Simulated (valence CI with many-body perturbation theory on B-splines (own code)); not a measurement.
**Which ion has this spectrum?**

A relativistic CI+MBPT calculation for an atom or ion with 14 electrons gives these levels (Ry):

| J | Parity | E | g |
| --- | --- | --- | --- |
| 0 | even | 0.00 |  |
| 1 | even | 94.34 | 1.48 |
| 2 | even | 95.21 | 1.14 |
| 2 | odd | 113.75 | 1.48 |
| 1 | odd | 116.07 | 1.03 |
| 2 | odd | 116.85 | 0.75 |
| 1 | odd | 122.11 | 0.90 |
| 1 | even | 136.76 | 0.46 |
| 2 | even | 137.56 | 1.09 |
| 2 | odd | 138.77 | 1.27 |
| 3 | odd | 139.01 | 1.09 |
| 3 | even | 158.21 | 1.32 |
| 2 | even | 159.70 | 1.03 |
| 2 | even | 190.39 | 1.31 |

The energies are calculated, and their last digits are not significant.

**Question.** Which is it?
A. Es85+
B. Cf84+
C. Cm82+
D. Np79+

**Answer.** C. Cm82+, ground level (3s^2 3p1/2^2) J=0.

Run time: the run behind this needed 3.8 min on one thread of Arm Neoverse V1. The host was shared with other jobs, which can slow a run.
